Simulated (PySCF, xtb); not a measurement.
One start, two levels: [InHF]+, start shape: bent 150.

```xyz
3

In    -0.1052    -0.1510    -0.2821
H     -0.0542     1.3953    -1.1145
F      0.1594    -1.2443     1.3966
```
Charge +1, spin multiplicity 1.

With GFN2-xTB in xtb 6.7.1 the first stationary point (minimum) lies 14.68 kJ/mol below the start; the intended bonds are there, in a shape that is linear; point group C∞v.

**Question.** What does B3LYP-D3(BJ)/def2-SVP with def2 ECPs, restricted, density fitting (PySCF) give from the same start?

**Answer.** The same connectivity: the first stationary point (minimum) lies 42.1 kJ/mol below the start; the intended bonds are there, in a shape that is linear; point group C∞v.
Distances (Å): In1–H2 1.661, In1–F3 1.890; angles (°): H2–In1–F3 180.0.  Bonds are judged by distance (1.2 times the sum of covalent radii, 1.32 for bridging hydrogen, 1.5 where pieces are held stiffly; atoms across a flat four-ring of two O, N, S or halogen bridges, and doubly bridged s-block atoms, are not joined).
